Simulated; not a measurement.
One change: `O=C[SiH2][SnH2][OH]` becomes `N[SiH2]C=O`.

PBE0-D4/def2-TZVP geometries, multiplicity 1. Each molecule was computed in one conformer, which needn't be the lowest.

Elements past krypton have def2 core potentials.

| property | `O=C[SiH2][SnH2][OH]` |
| --- | --- |
| HOMO energy (ωB97M-V/def2-TZVPP) / eV | -9.58 |
| LUMO energy (B3LYP/def2-TZVPP) / eV | -2.25 |
| ideal-gas entropy at 298 K and 1 bar (rigid rotor, harmonic PBE0-D4/def2-TZVP) / J/(mol·K) | 403 |
| HOMO–LUMO gap (ωB97M-V/def2-TZVPP) / eV | 9.87 |
| size of the dipole moment (B3LYP/def2-TZVPP) / D | 3.65 |
| HOMO–LUMO gap (PBE0/def2-TZVPP) / eV | 5.39 |

(1) What does the change do to each property? (Estimate.)

## Answers

(1) The calculation gave: 
```json
{"property": "HOMO energy (ωB97M-V/def2-TZVPP) / eV", "`N[SiH2]C=O`": "-9.38", "shift": "0.20"}
{"property": "LUMO energy (B3LYP/def2-TZVPP) / eV", "`N[SiH2]C=O`": "-1.76", "shift": "0.49"}
{"property": "ideal-gas entropy at 298 K and 1 bar (rigid rotor, harmonic PBE0-D4/def2-TZVP) / J/(mol·K)", "`N[SiH2]C=O`": "323", "shift": "-80"}
{"property": "HOMO–LUMO gap (ωB97M-V/def2-TZVPP) / eV", "`N[SiH2]C=O`": "10.21", "shift": "0.34"}
{"property": "size of the dipole moment (B3LYP/def2-TZVPP) / D", "`N[SiH2]C=O`": "1.77", "shift": "-1.88"}
{"property": "HOMO–LUMO gap (PBE0/def2-TZVPP) / eV", "`N[SiH2]C=O`": "5.57", "shift": "0.18"}
```

With PBE0 the HOMO rises by 0.32 eV and the LUMO rises by 0.50 eV, so the gap widens by about 0.18 eV. PBE moves the HOMO by 0.38 eV and ωB97M-V by 0.20 eV. The zero-point energy changes by -4.7 kJ/mol with -6 modes. Dipoles are sizes alone; their direction can turn. Modes under 60 cm⁻¹, often nearly free rotors, make the harmonic entropy too high.

Positive LUMOs are unbound, so they and the gaps depend on the basis.

B3LYP here is the variant with VWN-RPA as its local correlation; programs differ in this.

Wall-clock times of runs on species here (9 to 11 atoms): PBE0-D4/def2-TZVPP single point (2 runs), 2.8 to 3.1 s each; B97M-V/def2-TZVPP single point (2 runs), 9.5 to 10 s each; wB97M-V/def2-TZVPP single point (2 runs), 12 s each; PBE0-D4/def2-TZVP relaxation (2 runs), 37 to 84 s each; PBE0-D4/def2-TZVP vibrational analysis (2 runs), 1.9 to 2.8 min each. They ran on 2 to 4 threads of Arm Neoverse V1 or Arm Neoverse V2. The hosts were shared, and the program was a development build.
